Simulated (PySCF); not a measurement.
Ligands exchanged one at a time, In SiH3-N(CH3)2. All species are isolated molecules in the gas phase. One relaxed conformer stands for each flexible species; it need not be the lowest. Strings in code marks are SMILES.

The numbers are results of B3LYP-D3(BJ)/def2-TZVP // B3LYP-D3(BJ)/def2-SVP (PySCF 2.14.0), not measurements. B3LYP has the VWN-RPA correlation part, as in Gaussian. Delta-SCF ions had no search for a lower state. Excitations are Tamm–Dancoff values on a coarser integration grid. The basis has no diffuse functions, so Rydberg states are missing or too high.

| species | brightest of the four lowest singlets (TDA) (eV) | vertical ionisation energy (Delta-SCF) (eV) | HOMO (eV) | S1 oscillator strength |
|---|---|---|---|---|
| 0 of 3 SiH3 replaced by N(CH3)2 (`[SiH3][In]([SiH3])[SiH3]`) | 5.51 | 8.61 | -6.82 | 0.000 |
| 1 of 3 SiH3 replaced by N(CH3)2 (`C[N](C)[In]([SiH3])[SiH3]` (C–N–In–Si torsion 1°)) | 3.63 | 7.53 | -5.79 | 0.154 |
| 2 of 3 SiH3 replaced by N(CH3)2 | 3.65 | 6.96 | -5.36 | 0.020 |
| 3 of 3 SiH3 replaced by N(CH3)2 (`C[N]([In]([N](C)C)[N](C)C)C`) | 4.34 | 7.06 | -5.46 | 0.035 |
